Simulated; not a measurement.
Reactions of C9H12S (`CCSCc1ccccc1`).

Program: an electronic-structure code. Geometries: PBE0-D4/def2-TZVP. ΔE: electronic, gas phase. CCSD(T)/CBS is the MP2 limit (def2-TZVPP, def2-QZVPP) plus CCSD(T) − MP2 in def2-TZVPP, frozen cores. This one scheme is used for every species. Functionals use def2-TZVPP. For Br outer-core shells are correlated without core-valence functions, which leaves a few kJ/mol of doubt a bond. Scalar relativity is left out up to krypton. One conformer a species, not always the lowest.

```
                                                        reaction  ωB97X-V (eV)  PBE-D4 (eV)  CCSD(T)/CBS(def2) (eV)
           `CCSCc1ccccc1` + `ClCCl` → `CCC(Cl)Cl` + `SCc1ccccc1`         -0.18        -0.14                   -0.19
                    `CCSCc1ccccc1` + HBr → `Brc1ccccc1` + `CCSC`          0.25         0.21                    0.26
`CCSCc1ccccc1` + `[OH][AlH2]` → `C[CH2][AlH][OH]` + `SCc1ccccc1`         -0.24        -0.27                   -0.26
                     `CCSCc1ccccc1` + H₂S → `SCc1ccccc1` + `CCS`          0.11         0.11                    0.12
                     `CCSCc1ccccc1` + NH₃ → `NCc1ccccc1` + `CCS`          0.34         0.39                    0.41
```

Largest T1 diagnostic: 0.012, for `[OH][AlH2]`.

Wall-clock times of runs on species here: PBE0-D4/def2-TZVP vibrational analysis (11 runs), 2.9 s to 2.7 min each. They ran on 2 to 4 threads of various AMD EPYC, Arm Neoverse and Intel Xeon processors (where recorded), plus one NVIDIA H100 GPU for 2 of the runs. Some shared hosts and GPUs; development build.
